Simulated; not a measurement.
Saddle point of CH6AlNOS, closed shell (CH₆AlNOS ([CH3][NH][Al]([OH])[SH]) → AlHSO ([OH][Al][S]) + CH₅N ([CH3][NH2]) (still joined by a long Al–N bond); bonds formed: N2–H5; bonds broken: S4–H5; bonds weakened to dative contacts: Al1–N2), PBE0-D4/def2-TZVP structure:

Al1  (-0.027, -0.345, 1.317)
N2  (-0.580, 0.338, -0.337)
C3  (0.252, 0.288, -1.534)
S4  (0.214, 1.579, 2.123)
H5  (-0.304, 1.386, 0.571)
O6  (0.120, -2.005, 1.580)
H7  (-1.565, 0.301, -0.574)
H8  (1.287, 0.515, -1.261)
H9  (-0.064, 1.034, -2.267)
H10  (0.241, -0.696, -2.014)
H11  (0.426, -2.394, 2.396)
(Å)

Energies are electronic, without zero-point energy. Barriers and step energies count from the start structure reached by relaxing down the imaginary mode; all methods use the PBE0-D4 structures, on which another method's saddle can fall below an end. Computed with an electronic-structure code (basis: def2-TZVPP, with def2-QZVPP for the basis limit); correlated methods freeze the cores. B3LYP uses VWN-RPA correlation. Extrapolation: Hartree–Fock as exp(−7.88 √X), correlation as X^−2.97.

```
      method  barrier (eV)  step energy (eV)
       SPW92         0.830             0.324
      PBE-D4         0.994             0.349
     BLYP-D4         1.154             0.405
   r2SCAN-D4         1.119             0.376
      B97M-V         1.254             0.376
     PBE0-D4         1.159             0.373
    B3LYP-D4         1.278             0.425
  r2SCAN0-D4             ?             0.387
    BHLYP-D4         1.480             0.448
CAM-B3LYP-D4         1.367             0.475
     wB97X-V         1.372             0.466
     wB97M-V             ?             0.414
      B2PLYP         1.298             0.419
    PBE-QIDH         1.264             0.390
  RPA on PBE             ?             0.442
          HF         1.857             0.471
         MP2         1.251             0.401
        CCSD         1.466             0.450
     CCSD(T)         1.351             0.416
```

(1) Fill in the withheld barriers. (An estimate is asked for; the value comes from the calculation.)

T1 diagnostic: at most 0.014.

Results:

(1) By the calculation: RPA on PBE 1.354; wB97M-V 1.328; r2SCAN0-D4 1.233 eV. Each is the energy of the saddle less that of the start structure, by the same method.

For comparison, the barrier by CCSD(T) at an estimated basis limit (MP2 extrapolated from triple and quadruple zeta, plus CCSD(T) − MP2 in triple zeta) is 1.329 eV.

Labels in which every atom is bracketed show which atoms are joined, not bond orders.

For scale, one of the runs: CCSD(T)/def2-TZVPP, 261 basis functions, launched by `dft run in.yaml --threads 8 --pin off --events-out ev --progress --plain --max-ram 19148MiB`. Time: 89 s of wall clock on 8 CPU threads of an Arm Neoverse V1; the host was shared. Peak host memory: 6 GiB.
